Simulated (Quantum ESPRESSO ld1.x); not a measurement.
Species: the lawrencium ion Lr16+. Configuration: [Hg] 5f7. Calculated with ld1.x of Quantum ESPRESSO 7.5: Dirac Kohn-Sham, PW91, spin-unpolarised, spherical densities, point nucleus; open shells fill j = l - 1/2 first.

Radial electron density D(r) = 4 pi r^2 rho(r):

| r (bohr) | D(r) (e/bohr) |
|---|---|
| 0.001293 | 59.48 |
| 0.001481 | 68.39 |
| 0.001711 | 78.80 |
| 0.00196 | 89.48 |
| 0.002246 | 100.8 |
| 0.002594 | 113.4 |
| 0.002971 | 125.4 |
| 0.003432 | 137.8 |
| 0.003932 | 148.7 |
| 0.004504 | 158.3 |
| 0.005202 | 166.2 |
| 0.00596 | 171.0 |
| 0.006883 | 172.8 |
| 0.007886 | 171.3 |
| 0.009034 | 167.1 |
| 0.01043 | 160.6 |
| 0.01195 | 154.1 |
| 0.0138 | 149.0 |
| 0.01582 | 147.9 |
| 0.01812 | 151.9 |
| 0.02093 | 162.2 |
| 0.02398 | 176.0 |
| 0.02769 | 191.4 |
| 0.03172 | 202.0 |
| 0.03634 | 204.9 |
| 0.04197 | 197.9 |
| 0.04809 | 184.9 |
| 0.05509 | 172.4 |
| 0.06363 | 167.9 |
| 0.0729 | 175.8 |
| 0.08419 | 192.2 |
| 0.09645 | 203.6 |
| 0.1105 | 199.9 |
| 0.1276 | 177.8 |
| 0.1462 | 151.3 |
| 0.1689 | 135.2 |
| 0.1935 | 138.7 |
| 0.2216 | 150.8 |
| 0.256 | 152.8 |
| 0.2933 | 134.3 |
| 0.3387 | 100.8 |
| 0.388 | 72.85 |
| 0.4445 | 58.74 |
| 0.5134 | 55.72 |
| 0.5882 | 54.39 |
| 0.6793 | 47.77 |
| 0.7782 | 36.98 |
| 0.8916 | 25.24 |
| 1.03 | 14.72 |
| 1.18 | 7.667 |
| 1.362 | 3.178 |
| 1.561 | 1.107 |
| 1.788 | 0.2975 |
| 2.065 | 0.05173 |
| 2.366 | 0.006600 |
| 2.733 | 0.0004651 |

D(r) has 4 maxima, at r = 0.00688, 0.0355, 0.100, 0.242 bohr, and minima at 0.0153, 0.0621, 0.176 bohr, inside which lie 2.16, 10.70, 30.34 electrons.

Timing: the calculation behind this took 1.7 s of wall time on one thread (processor not recorded).
